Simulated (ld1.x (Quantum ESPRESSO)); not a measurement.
## Ti (Z = 22): PAW pseudisation with PBE, scalar-relativistic reference atom.

titanium (Ti), PAW, made with ld1.x (Quantum ESPRESSO) 7.5 (PBE, scalar-relativistic). Core [Ne], reference 3s2 3p6 3d2 4s1.5 4p0.5. Waves: 3s (bound): rcut 1.60, rcutus 1.90 bohr; 4s (bound): rcut 1.60, rcutus 1.90 bohr; 3p (bound): rcut 1.70, rcutus 2.05 bohr; 4p (bound): rcut 1.70, rcutus 2.05 bohr; 3d (bound): rcut 1.70, rcutus 2.25 bohr; 3d channel at 0.75 Ry: rcut 1.70, rcutus 2.25 bohr. Local part: all-electron potential smoothed inside 2.20 bohr (lloc = -1). Core correction: Bessel-smoothed model core, default radius (core density twice the valence density). Augmentation charge: PSQ, inside the norm-conserving radii.

All-electron outer shells of the reference configuration (PBE, scalar-relativistic, ld1.x):

```tsv
shell	level (eV)	outermost node (bohr)	outermost maximum (bohr)
2s	-537.60	0.09	0.27
2p	-444.93	–	0.22
3s	-63.32	0.40	0.87
3p	-39.55	0.37	0.90
3d	-4.89	–	0.98
4s	-4.86	1.24	2.88
4p	-1.79	1.38	3.75
```

Calculated quality:

| Property | Result |
| --- | --- |
| Cutoffs needed | 30 Ry and 40 Ry (the cutoffs (Ry, on a coarse ladder) from which the occupation-weighted sum of valence levels, in a spherical-Bessel basis at the reference potential, stays within 10 and 1 mRy of its value at 400 Ry) |
| Ghost test | no extra level below or beside the all-electron valence levels (s, p, d, f tested) (spherical-Bessel basis up to 400 Ry, 20 bohr box) |
| Configuration tests | test run stopped at test 4 of 7 (negative rho) |
| Lowest eigenvalue of the overlap operator | 0.10 (p channel) |
| Density cutoff estimated by the generator | 144 Ry |

Generation and tests took about 1.8 s on one core of a shared server CPU.
